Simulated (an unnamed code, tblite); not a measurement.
Cost and result up the ladder for `Sc1ccc(C#Cc2ccc(C#Cc3ccccc3)cc2)cc1` (37 atoms). Total charge 0; singlet. Geometry: r2SCAN-D4/def2-SVP.

Cartesian coordinates in Å:
```
S -7.653 -5.878 1.620
C -6.232 -4.863 1.358
C -4.914 -5.336 1.480
C -3.837 -4.483 1.258
C -4.039 -3.131 0.908
C -2.936 -2.262 0.676
C -1.987 -1.517 0.464
C -0.885 -0.651 0.216
C -0.328 0.130 1.253
C 0.748 0.974 1.008
C 1.310 1.072 -0.285
C 2.411 1.937 -0.538
C 3.360 2.680 -0.756
C 4.463 3.546 -1.011
C 5.789 3.078 -0.879
C 6.864 3.928 -1.131
C 6.641 5.254 -1.517
C 5.332 5.728 -1.651
C 4.249 4.886 -1.402
C 0.753 0.291 -1.323
C -0.322 -0.554 -1.077
C -5.367 -2.666 0.790
C -6.445 -3.516 1.010
H -6.981 -7.015 1.907
H -4.727 -6.379 1.750
H -2.816 -4.862 1.356
H -0.754 0.062 2.257
H 1.171 1.574 1.817
H 5.958 2.041 -0.578
H 7.886 3.553 -1.025
H 7.488 5.918 -1.714
H 5.152 6.764 -1.953
H 3.224 5.252 -1.505
H 1.180 0.359 -2.326
H -0.746 -1.154 -1.886
H -5.545 -1.622 0.519
H -7.465 -3.134 0.911
```

The unnamed code on 2 threads of AMD EPYC 7R13 on a shared host and a share (18 GiB) of an NVIDIA H100 80GB HBM3; xTB runs through tblite. Times are rough, summed over both states, and most runs start from the orbitals of an earlier one. PBE0-D4/def2-TZVP serves as the yardstick here, not as an exact answer. The other state is a doublet.

The xTB rows come from tblite. B3LYP takes the VWN-RPA correlation. Single mean-field runs in def2-TZVP are fitted with def2-universal-jkfit. HOMO above LUMO, or a gap near zero within one spin, warns that the state may not be the lowest or that an electron is smeared out.

Raw xTB energies of ions are shifted by several eV.

```
                          level  functions  wall time  vertical IE (eV)  difference from PBE0-D4/def2-TZVP (eV)                                     remarks
                       GFN2-xTB        111          –             11.76                                    4.27                                           –
                       GFN1-xTB        125          –             12.63                                    5.14                                           –
             B3LYP-D4/def2-TZVP        803       30 s              7.41                                   -0.08                                           –
 PBE-D4/def2-TZVP (with forces)        803       32 s              7.05                                   -0.44  gap within one spin near zero (+1 doublet)
PBE0-D4/def2-TZVP (with forces)        803       51 s              7.49                                    0.00                                           –
```
